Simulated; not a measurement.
Harmonic frequencies (cm⁻¹) at PBE0-D4/def2-TZVP from the program: 35, 82, 106, 172, 453, 503, 517, 552, 632, 675, 759, 811, 841, 865, 886, 889, 953, 1021, 1062, 1394, 2154, 2158, 2158, 2237, 2243, 3071, 3131.

Each molecule was computed in one conformer, which needn't be the lowest.

Which molecule is it?
A. `Cl[SiH2][CH2][GeH3]`
B. `C[SiH](Cl)[GeH3]`
C. `C[SiH2][GeH2][Cl]`
D. `[CH3][GeH]([SiH3])[Cl]`

A.

Wall-clock times of runs on species here: PBE0-D4/def2-TZVP vibrational analysis (4 runs), 94 s to 3.1 min each. They ran on 4 threads of various Arm Neoverse and Intel Xeon processors. Shared hosts; development build.
